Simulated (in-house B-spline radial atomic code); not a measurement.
Response and correlation of Rg CII (Rg101+)

Closed shell [He] 2s2 2p6. Computed with a B-spline radial code for spherical atoms: Dirac-Hartree-Fock, relativistic RPA (time-dependent Dirac-Hartree-Fock) for the response and second-order many-body perturbation theory for correlation, no-pair Dirac-Coulomb Hamiltonian, finite nucleus.

The configuration is carried over from the isoelectronic series.

Command:
```bash
python run_mb.py task.json out
```
Settings (nuclear radius in fm, box in bohr, cutoff in hartree):
```
basis_form          2
Z                   111
core_configuration  [He] 2s2 2p6
rms_radius          6.05221
mass_number         282
speed_of_light      137.036
box_radius          1.113
lmax                7
intervals           53
virtual_cutoff      308025.0
```

Cost of the run: 0.6 s on 1 thread of Arm Neoverse V2, on a shared host.

| multipole (bohr³, bohr⁵, bohr⁷) | uncoupled | coupled RPA |
| --- | --- | --- |
| dipole | 6.4797e-06 | 6.5045e-06 |
| quadrupole | 1.889e-08 | ? |
| octupole | 1.015e-10 | 1.0259e-10 |

Q: What is the coupled quadrupole polarisability?

A: 1.9107e-08 atomic units, +1 % against the uncoupled value.

Q: Which subshells carry the dipole polarisability?

A: 2p3/2 80.5 %, 2p1/2 12.6 %, 2s1/2 6.8 %.

Q: What does the dipole shielding factor come to?

A: The dipole shielding factor is 0.091, against the exact N/Z = 10/111 = 0.090 of the non-relativistic theorem.

Dipole polarisability at imaginary frequency:

```tsv
u (Eh)	α(iu) (bohr³)
0	6.505e-06
51.5	6.483e-06
155	6.312e-06
309	5.809e-06
515	4.913e-06
1030	2.955e-06
2060	1.221e-06
5150	2.606e-07
```

Q: What dispersion coefficients follow for two such ions (the dispersion part alone)?

A: C6 = (3/π)∫α(iu)²du = 2.989e-08 hartree·bohr⁶ and C8 = 4.746e-10 hartree·bohr⁸.

Lowest J = 1 odd-parity excitations:

| energy (eV) | oscillator strength | leading channel | weight |
| --- | --- | --- | --- |
| 18048 | 0.277 | 2p3/2 → s1/2 | 1.0 |
| 21593 | 0.157 | 2p3/2 → d3/2 | 0.997 |
| 22220 | 2.25 | 2p3/2 → d5/2 | 0.997 |
| 27496 | 0.0397 | 2p3/2 → s1/2 | 1.0 |
| 28629 | 0.0308 | 2p1/2 → s1/2 | 1.0 |
| 28931 | 0.0286 | 2p3/2 → d3/2 | 0.998 |
| 29197 | 0.425 | 2p3/2 → d5/2 | 0.998 |
| 29783 | 0.265 | 2s1/2 → p1/2 | 0.999 |

Second-order correlation energy by the highest angular momentum of the excited pair (hartree): s -0.0521, p -0.2278, d -0.1948, f -0.04972, g -0.01806, h -0.00672, i -0.003069, k -0.001567.

Q: What is the second-order correlation energy at the partial-wave limit?

A: The listed waves sum to -0.55384 hartree; extrapolating the increments as (l + 1/2)⁻⁴ gives -0.55705 hartree, -1.52 eV per electron.
